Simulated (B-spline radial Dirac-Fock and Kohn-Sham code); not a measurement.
## EELS cross sections of the Np M2 (3p1/2) edge

System: the Np atom, [Rn] 5f4 6d1 7s2. The computed values come from an atomic code on a B-spline grid: the first Born approximation with generalised oscillator strengths from a Dirac-Hartree-Slater potential (longitudinal and transverse terms; continuum final states only, so no white lines or fine structure). The edge is taken at 5366.0 eV (tabulated value).

Edge shape dσ/dE in barn per eV:

```
E − edge (eV)  80 kV, 5 mrad  80 kV, 20 mrad  200 kV, 50 mrad
            1       0.000513         0.00729           0.0361
            3       0.000525         0.00748           0.0376
            6       0.000549         0.00785           0.0404
           10       0.000579         0.00830           0.0439
           15       0.000597         0.00859           0.0461
           20       0.000599         0.00863           0.0466
           30       0.000590         0.00851           0.0464
           40       0.000584         0.00843           0.0462
           50       0.000581         0.00839           0.0460
           65       0.000576         0.00832           0.0457
           80       0.000569         0.00822           0.0452
          100       0.000559         0.00809           0.0447
          125       0.000550         0.00795           0.0441
          150       0.000539         0.00780           0.0434
          200       0.000519         0.00752           0.0422
          250       0.000499         0.00725           0.0411
          300       0.000481         0.00699           0.0399
```

For the first setting the maximum lies 20 eV above the edge. The intensity 300 eV above the edge is 80 % of the maximum.
